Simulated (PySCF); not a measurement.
Polarisability and C₆ of Po⁺ (polonium, charge +1)

[Xe] 4f14 5d10 6s2 6p3, high-spin 4S determinant. Calculation: PySCF 2.14, in ANO-RCC-VTZP; scalar relativity by spin-free X2C-1e. Coupled (time-dependent) response in atomic units; α is the mean over directions. The basis has no added diffuse functions, which lowers α and C₆.

| method | mean α (bohr³) | C₆ (like pair) | S(−4) |
| --- | --- | --- | --- |
| UHF | 21.99 | 217.7 | 81.07 |
| PBE | 22.51 | 221.7 | 92.78 |

S(−4) is the Cauchy moment in α(ω) = α(0) + S(−4) ω² + …

α(iu) at PBE:

```tsv
u (hartree)	α(iu) (bohr³)
0	22.51
0.0500	22.28
0.100	21.63
0.200	19.48
0.300	16.89
0.500	12.29
0.750	8.485
1.00	6.222
1.50	3.863
2.00	2.695
3.00	1.562
5.00	0.7266
```

A single London oscillator, α(iu) = α/(1 + u²/ω²), gives C₆ = (3/4) ω α². Matching the computed C₆ needs ω = 4 × 221.7 / (3 × 22.51²) = 0.583 hartree.

For an ion, C₆ is the dispersion term alone; charge-induced terms of lower order in 1/R come first.

Spin-orbit coupling, which splits the p, d and f shells strongly at this Z, is absent. Spin-orbit coupling is strong in this species (close to jj coupling), so the high-spin LS determinant is a model state, not a physical level.
